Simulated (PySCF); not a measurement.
C5H6O2, SMILES C#CCC1OCO1.

The structure is a stationary point at PBE0-D3(BJ)/def2-SVP. This is a generated structure with no PubChem entry under its InChIKey; it may be hypothetical. Other conformers were not sampled.

Vertical ionisation energy (IE) and electron affinity (EA) in eV. Rows of orbital energies are one-electron estimates. Where ΔSCF, EOM or ADC give a negative EA the extra electron is unbound and the value depends on the basis.

| level | IE | EA |
|---|---|---|
| −ε(HOMO), −ε(LUMO), r2SCAN/def2-TZVP (PySCF) | 6.06 | -0.10 |
| −ε(HOMO), −ε(LUMO), PBE/def2-TZVP (PySCF) | (withheld) | (withheld) |

Q: Complete the blanks. (The exact figures need the calculation; the answer reports its results.)

A: 
- −ε(HOMO), −ε(LUMO), PBE/def2-TZVP (PySCF), IE: 5.77
- −ε(HOMO), −ε(LUMO), PBE/def2-TZVP (PySCF), EA: 0.25
